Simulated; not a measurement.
`BN(C)[SiH2][SiH3]` + `BN` → `BN[SiH2][SiH3]` + `BNC`  (ligand exchange at the Si–N bond)

Gas-phase electronic energies from the program, PBE0-D4/def2-TZVP geometries. CBS: MP2 limit from def2 TZ/QZ plus the TZ coupled-cluster correction, frozen cores. This one scheme is used for every species. Functionals use def2-TZVPP. HSE06 is defined as in plane-wave codes. One conformer a species, not always the lowest.

Question: Is it downhill or uphill in electronic energy at CCSD(T)/CBS, and by how much? (Estimate.)

Answer: The calculation gave: Nearly level: ΔE = +0.5 kcal/mol.

Question: What do these levels give: LDA (SPW92), BLYP-D4, ωB97X-V, PBE-QIDH, HSE06, CAM-B3LYP, RPA@PBE/def2-TZVPP, HF/def2-TZVPP, CCSD/def2-TZVPP, HF/def2-QZVPP, MP2/CBS(def2), CCSD/CBS(def2)? (An estimate is asked.)

Answer: Computed: LDA (SPW92) 1.0, BLYP-D4 0.2, ωB97X-V 0.2, PBE-QIDH 0.2, HSE06 -0.7, CAM-B3LYP -1.1, RPA@PBE/def2-TZVPP 0.5, HF/def2-TZVPP -2.4, CCSD/def2-TZVPP 0.1, HF/def2-QZVPP -2.4, MP2/CBS(def2) 0.9, CCSD/CBS(def2) 0.0 kcal/mol.

Largest T1 diagnostic among the species: 0.013.

The D4 term adds +1.8 kcal/mol with B3LYP and +1.0 kcal/mol with PBE0; it sums over pairs of atoms, weighted by their polarisabilities, and B3LYP, whose exchange is more repulsive, gets the larger term. Leaving LDA and LC-ωPBE aside and taking each functional with its dispersion term where it has one, the values, not all of them listed here, spread over 1.4 kcal/mol, from B2PLYP to revPBE-D4. LDA lies +1.8 kcal/mol from PBE without D4. In def2-TZVPP, CCSD(T) changes the Hartree–Fock value by +3.0 kcal/mol (the triples alone add +0.5 kcal/mol) and MP2 changes it by +3.4 kcal/mol.

B3LYP here is the variant with VWN-RPA as its local correlation; programs differ in this.

Wall-clock times of runs on species here (6 to 15 atoms): revPBE-D4/def2-TZVPP single point (4 runs), 0.55 to 3.2 s each on 2 to 4 threads; PBE0-D4/def2-TZVPP single point (4 runs), 0.65 to 4.6 s each on 2 to 4 threads; CCSD(T)/def2-QZVPP single point, 18 s on 2 threads; PBE0-D4/def2-TZVP vibrational analysis (4 runs), 9 s to 4.5 min each on 2 to 4 threads. They ran on Arm Neoverse V1 or Arm Neoverse V2 (where recorded). Some hosts were shared, and the program was a development build.
